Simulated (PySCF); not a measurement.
Species: cis-Hf(NCMe)2Cl4, C₄H₆Cl₄HfN₂ (singlet state).
SMILES: `CC#[N]->[Hf]([Cl])([Cl])([Cl])([Cl])<-[N]#CC`

The closed-shell ground state was solved at several levels (PySCF, density fitting, gas phase). Isolated species at its PBE0-D3(BJ)/def2-SVP geometry, gas phase. Atoms past krypton carry effective core potentials; spin–orbit coupling is left out.

```
                          level  basis functions  HOMO (eV)  LUMO (eV)  gap (eV)  dipole (D)
PBE0/pcSseg-1 (def2-TZVP on Hf)              268      -7.82      -1.69      6.13       12.55
            CAM-B3LYP/def2-SVPD              311      -9.17      -0.68      8.49       12.51
```

(1) Estimate the row for B3LYP/pcSseg-1 (def2-TZVP on Hf), a basis of 268 functions; the other rows only guide the guess.

(2) Over all these levels, which gives the widest orbital gap and which the narrowest?

(3) How far do the dipole and the HOMO energy spread over the levels?

Answers

(1) HOMO -7.50 eV, LUMO -1.86 eV, gap 5.64 eV, dipole 12.42 D.

(2) CAM-B3LYP/def2-SVPD (range-separated hybrid) has the widest, 8.49 eV, and B3LYP/pcSseg-1 (def2-TZVP on Hf) (global hybrid, 20 % exact exchange) the narrowest, 5.64 eV. Functional and basis both differ between the two, so the spread mixes both effects.

(3) The dipole runs from 12.42 to 12.55 D (mean 12.50 D) and the HOMO from -9.17 to -7.50 eV.

Wall time of the runs with 17 atoms in the input: B3LYP/pcSseg-1 Hf:def2-TZVP NMR shielding, 83 s; PBE0/pcSseg-1 Hf:def2-TZVP NMR shielding, 2 min; TDDFT CAM-B3LYP/def2-SVPD, 4.1 min. They ran on one thread of Arm Neoverse V1. Each time covers all that its run computed. The hosts were shared, so the times are rough.
